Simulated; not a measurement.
Two isomers of C2H7BO: A = `CB(C)O`, B = `BCCO`.

Computed with an electronic-structure code on PBE0-D4/def2-TZVP structures; ΔE is electronic, products minus reactants. CCSD(T)/CBS is the MP2 limit (def2-TZVPP, def2-QZVPP) plus CCSD(T) − MP2 in def2-TZVPP, frozen cores. DFT in def2-TZVPP. Each species was taken in one conformer, which may not be the lowest.

Problem. Which isomer does CCSD(T)/CBS put lower? Give the gap. (Best estimate.)

Solution. The program gave: A, by 68.8 kcal/mol.

Problem. Give E(B) − E(A) in kcal/mol with r2SCAN-D4, BLYP-D4, ωB97M-V, CCSD(T)/def2-SVP, MP2/def2-TZVPP, PBE0-D4, PBE-D4. (Best estimate.)

Solution. Computed: r2SCAN-D4 70.5, BLYP-D4 68.5, ωB97M-V 69.1, CCSD(T)/def2-SVP 70.5, MP2/def2-TZVPP 70.2, PBE0-D4 68.8, PBE-D4 68.9. None reverses the order clearly.

Problem. Does the order hold for the free energy at 298.15 K (harmonic terms from PBE0-D4)? (Best estimate.)

Solution. The calculation gave: Yes: G(B) − G(A) = +67.8 kcal/mol, for one conformer each.

Largest T1 diagnostic: 0.011.

In def2-TZVPP, CCSD(T) changes the Hartree–Fock value by +3.0 kcal/mol (the triples alone add +0.4 kcal/mol) and MP2 changes it by +4.5 kcal/mol. Leaving LDA and LC-ωPBE aside and taking each functional with its dispersion term where it has one, the values, not all of them listed here, spread over 4.4 kcal/mol, from ωB97X-V to B97M-V. LDA lies +2.0 kcal/mol from PBE without D4.

Wall-clock times of runs on species here (11 atoms): LC-wPBE/def2-TZVPP single point, 1.6 s; r2SCAN-D4/def2-TZVPP single point (2 runs), 2.4 to 4.2 s each; wB97M-V/def2-TZVPP single point (2 runs), 6 to 14 s each; PBE0-D4/def2-TZVP vibrational analysis (2 runs), 74 s to 3.3 min each. They ran on 2 threads of Intel Xeon 6975P-C (where recorded). Some hosts were shared with other jobs. The program was a development build.
